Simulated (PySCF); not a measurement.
Compound: (H2In-mu-OMe)2, C2H10In2O2.
Z-matrix (Å and degrees, PBE0-D3(BJ)/def2-SVP geometry), rows numbered from 1:
```
In
H   1  1.7244
H   1  1.7172  2  135.03
O   1  2.1695  2  106.99  3   138.91
C   4  1.4017  1  124.01  2   -34.46
In  4  2.1700  1  101.44  2   111.90
H   6  1.7162  4  107.69  1    97.81
H   6  1.7248  4  106.55  1  -111.34
O   1  2.1703  2  107.04  3  -138.66
C   9  1.4020  1  124.29  2    33.39
H   5  1.1052  4  111.30  1  -108.99
H   5  1.1055  4  111.57  1   130.73
H   5  1.1057  4  111.62  1    11.33
H  10  1.1050  9  111.26  1   116.79
H  10  1.1052  9  111.52  1    -3.40
H  10  1.1062  9  111.69  1  -122.81
```

The closed-shell ground state was solved at several levels (PySCF, density fitting, gas phase). Atoms past krypton carry effective core potentials; spin–orbit coupling is left out.

```csv
level,basis functions,total energy (Eh),HOMO (eV),LUMO (eV),gap (eV),dipole (D)
wB97X-D/pcSseg-1 (def2-TZVP on In),218,-612.9956,-9.53,0.79,10.32,1.20
PBE0/def2-SVPD,230,-612.5229,-7.70,-0.81,6.89,1.00
```

(1) What might PBE0/pcSseg-1 (def2-TZVP on In) (218 basis functions) give for the same quantities?

(2) How far do the dipole and the HOMO energy spread over the levels?

## Answers

(1) Total energy -612.6766 Eh, HOMO -7.66 eV, LUMO -0.78 eV, gap 6.88 eV, dipole 1.17 D.

(2) The dipole runs from 1.00 to 1.20 D (mean 1.12 D) and the HOMO from -9.53 to -7.66 eV.

One conformer stands for the species.

The pairwise dispersion term of wB97X-D wasn't added to the energies; at a given geometry it leaves orbitals and properties as they are.

Wall time of the runs with 16 atoms in the input: PBE0/pcSseg-1 In:def2-TZVP NMR shielding, 44 s; wB97X-D/pcSseg-1 In:def2-TZVP NMR shielding, 48 s; TDDFT PBE0/def2-SVPD, 4.8 min. They ran on one thread of Arm Neoverse V1. The times give a sense of scale, and aren't a controlled comparison. The hosts were shared with other jobs, which can slow a run.
